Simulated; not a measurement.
`[OH][GaH][F]` + `N#[C][Ge]([F])([F])[Cl]` → `N#[C][GaH][OH]` + `[F][Ge]([F])([F])[Cl]`  (redistribution)

Computed with an electronic-structure code on PBE0-D4/def2-TZVP structures; ΔE is electronic, products minus reactants. CCSD(T)/CBS is the MP2 limit (def2-TZVPP, def2-QZVPP) plus CCSD(T) − MP2 in def2-TZVPP, frozen cores. Functionals use def2-TZVPP. For Ga, Ge outer-core shells are correlated without core-valence functions, which leaves a few kJ/mol of doubt a bond. Scalar relativity is left out up to krypton. Each species was taken in one conformer, which may not be the lowest.

`[OH][GaH][F]`:

```xyz
5

O     0.055    0.903   -0.942
Ga    0.065   -0.384    0.275
F     1.206   -1.638   -0.145
H    -0.557    1.619   -0.758
H    -0.769   -0.499    1.570
```

`N#[C][Ge]([F])([F])[Cl]`:

```xyz
6

N     2.464   -0.440   -0.413
C     1.340   -0.255   -0.252
Ge   -0.506    0.068    0.047
F    -1.314   -1.430    0.100
F    -1.127    0.920   -1.289
Cl   -0.857    1.137    1.808
```

`N#[C][GaH][OH]`:

Cartesian coordinates in Å:
```
N 2.495 1.163 0.481
C 1.511 0.591 0.304
Ga -0.095 -0.451 0.025
O -1.466 0.578 -0.418
H -0.157 -1.989 0.176
H -2.288 0.108 -0.568
```

`[F][Ge]([F])([F])[Cl]`:

Z-matrix (Å, degrees):
```
Ge
F 1 1.698
F 1 1.698 2 107.7
Cl 1 2.086 2 111.2 3 122.1
F 1 1.698 2 107.7 3 -115.8
```

Q: Is it downhill or uphill in electronic energy at CCSD(T)/CBS, and by how much? (An estimate is asked.)

A: The calculation gave: Downhill: ΔE = -3.6 kcal/mol.

Q: What do these levels give: LDA (SPW92), revPBE-D4, r2SCAN0-D4, BHLYP, MP2/def2-SVP, HF/CBS(def2)? (An estimate is asked.)

A: The calculation gave: LDA (SPW92) -2.8, revPBE-D4 -2.2, r2SCAN0-D4 -4.0, BHLYP -4.0, MP2/def2-SVP -1.9, HF/CBS(def2) -5.5 kcal/mol.

Q: What do rigid-rotor, harmonic-oscillator terms from PBE0-D4/def2-TZVP frequencies (298.15 K, 1 bar) make of the CCSD(T)/CBS value? (Estimate.)

A: Computed: ΔZPE = +0.2 kcal/mol, ΔH = -3.5 kcal/mol, ΔS = -10 J/(mol·K), ΔG = -2.8 kcal/mol.

Largest T1 diagnostic among the species: 0.015.

From BLYP to BHLYP (50 % exact exchange), in def2-TZVPP and without D4, ΔE moves by −1.7 kcal/mol. In def2-TZVPP, CCSD(T) changes the Hartree–Fock value by +1.9 kcal/mol (the triples alone add +0.3 kcal/mol) and MP2 changes it by +2.4 kcal/mol. Leaving LDA and LC-ωPBE aside and taking each functional with its dispersion term where it has one, the values, not all of them listed here, spread over 1.9 kcal/mol, from r2SCAN0-D4 to BLYP-D4.

Wall-clock times of runs on species here (5 to 6 atoms): BLYP-D4/def2-TZVPP single point (4 runs), 0.9 to 3 s each on 2 to 4 threads; PBE-D4/def2-TZVPP single point (4 runs), 1.1 to 4.1 s each on 2 to 4 threads; r2SCAN0-D4/def2-TZVPP single point (4 runs), 2.4 to 6.5 s each on 2 to 4 threads; LC-wPBE/def2-TZVPP single point, 4.5 s on 2 threads; PBE0-D4/def2-TZVP relaxation (4 runs), 12 to 61 s each on 2 to 4 threads; PBE0-D4/def2-TZVP vibrational analysis (4 runs), 46 s to 2.4 min each on 2 to 4 threads. They ran on AMD EPYC 7R43 or Intel Xeon 6975P-C (where recorded). Some hosts were shared with other jobs. The program was a development build.
